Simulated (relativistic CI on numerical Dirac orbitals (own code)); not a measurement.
Radial Dirac CI calculation of Mt III.

Command:

```sh
python run_levels.py task.json out
```

Input:

```
atom Mt  Z=109  charge=2  electrons=107
nucleus A=277  rms_radius_fm=6.0196
hamiltonian dirac-coulomb  breit=on  qed=on  c_scale=1
orbitals kli  potential=per-configuration
slater_scale 1
correlation none
mixing on
grid step=0.0125 r_max=107.9
scf mixing=0.4 start=green max_iterations=30 tolerance=2e-08 node_fill=0.05
configurations
  [Rn] 5f14 6d5 7s2
  [Rn] 5f14 6d6 7s
end
```

Output:

```
SCF 1: [Rn] 5f14 6d5 7s2
 iter      energy (Ha)   residual   last orbital (Ha)
    1    -43858.782747   3.24e+00     -1.85399
    2    -43917.658988   1.43e+00     -1.18730
    3    -43923.567646   5.22e-01     -1.04256
    4    -43924.232894   3.30e-01     -1.08821
    5    -43924.546099   4.46e-02     -1.12265
    6    -43924.568701   9.85e-03     -1.13570
    7    -43924.569542   2.53e-03     -1.13918
    8    -43924.570027   7.34e-04     -1.14025
    9    -43924.570294   3.53e-04     -1.14077
   10    -43924.570223   4.67e-06     -1.14070
   11    -43924.570222   7.93e-06     -1.14071
   12    -43924.570224   1.13e-07     -1.14071
   13    -43924.570224   5.42e-08     -1.14071
   14    -43924.570224   7.37e-09     -1.14071
SCF 2: [Rn] 5f14 6d6 7s
 iter      energy (Ha)   residual   last orbital (Ha)
    1    -43857.628881   3.24e+00     -1.85399
    2    -43917.697134   1.43e+00     -1.17275
    3    -43923.568170   5.26e-01     -1.02678
    4    -43924.439784   2.35e-01     -1.07654
    5    -43924.568890   3.92e-02     -1.07780
    6    -43924.588037   1.04e-02     -1.08784
    7    -43924.588989   3.08e-03     -1.09048
    8    -43924.589593   4.51e-04     -1.09138
    9    -43924.589792   3.56e-04     -1.09171
   10    -43924.589730   3.66e-06     -1.09163
   11    -43924.589730   5.57e-07     -1.09164
   12    -43924.589730   1.09e-07     -1.09164
   13    -43924.589730   6.01e-09     -1.09164
orbital energies (Ha): 5f5/2 -2.9189  5f7/2 -2.7409  6s -5.0800  6p1/2 -3.8296  6p3/2 -2.5887  6d3/2 -1.1999  6d5/2 -1.1036  7s -1.1407
configuration averages (Ha): Dirac-Coulomb, Breit, QED
  6d5 7s2                     -43924.570224   71.483801   51.393913
  6d6 7s                      -43924.589730   71.482423   51.391486
levels: no., configuration, term, J, E (cm-1), weight
   1 6d6 7s                 6D   9/2              0.0  0.79
   2 6d5 7s2                6S   5/2           2249.7  0.33
   3 6d6 7s                 6D   7/2           7936.4  0.84
   4 6d6 7s                 6D   5/2           9223.2  0.51
   5 6d6 7s                 6D   3/2          11119.8  0.64
   6 6d6 7s                 6D   1/2          12824.6  0.67
   7 6d5 7s2                6S   5/2          16319.8  0.26
   8 6d6 7s                 4D   7/2          19353.8  0.25
   9 6d5 7s2                4D   3/2          20788.9  0.28
  10 6d6 7s                 4G   9/2          20970.3  0.29
  11 6d5 7s2                4G   5/2          22274.7  0.21
  12 6d5 7s2                4G   7/2          22310.6  0.30
  13 6d6 7s                 4G   11/2         23205.9  0.45
  14 6d5 7s2                4P   1/2          24768.1  0.28
lowest total energy -43801.937643 Ha
end: converged
```

Against the reference input this run has: iteration limit 30. The reference run ends at -43801.937643 Ha with Breit and QED terms. The change (iteration limit 30) leaves the energy and the levels as they were.

With so few configurations and no correlation the model can put configurations in the wrong order. Terms and fine structure of an open d or f shell near neutrality can be off by tens of per cent either way.
